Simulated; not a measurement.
Cu(C2H4)(NH2) (C₂H₆CuN), relaxed as a singlet with RKS PBE0-D4/def2-SVP, starting from the GFN2-xTB geometry. Force threshold 0.02 eV/Å.

Another isomer (singlet) lies 0.04 eV lower at PBE0-D4/def2-SVP; other spin states weren't run for this one.

Start:

```xyz
10

C    -0.924   -0.178    1.134
C    -1.009   -1.042    0.049
Cu    0.409    0.276   -0.223
N     1.711    1.089   -1.034
H    -0.452   -0.503    2.051
H    -1.648    0.619    1.249
H    -1.794   -0.920   -0.685
H    -0.598   -2.041    0.116
H     1.617    1.855   -1.683
H     2.688    0.846   -0.973
```

| step | energy (eV) | largest force component (eV/Å) | SCF passes |
| --- | --- | --- | --- |
| 1 | -48282.1759 | 0.712 | 29 |
| 2 | -48282.2454 | 0.528 | 34 |
| 3 | -48282.2648 | 0.107 | 34 |
| 4 | -48282.2660 | 0.025 | 28 |
| 5 | -48282.2662 | 0.011 | 29 |

Force components are those of the run's own axes.

End:

| atom | x (Å) | y (Å) | z (Å) |
| --- | --- | --- | --- |
| C1 | -0.970 | -0.211 | 1.155 |
| C2 | -1.067 | -1.079 | 0.083 |
| Cu3 | 0.399 | 0.254 | -0.239 |
| N4 | 1.738 | 1.102 | -1.055 |
| H5 | -0.420 | -0.487 | 2.061 |
| H6 | -1.637 | 0.653 | 1.247 |
| H7 | -1.813 | -0.928 | -0.704 |
| H8 | -0.597 | -2.068 | 0.111 |
| H9 | 1.644 | 1.889 | -1.689 |
| H10 | 2.723 | 0.874 | -0.971 |

By distances, no bond broke or formed. The bond that changes most is C1–Cu3, from 1.96 to 2.01 Å (atoms count from 1).

No frequencies were taken in this run, so the end may be a saddle point.

Run time 18 s (2 threads of Arm Neoverse V1 on a shared host).
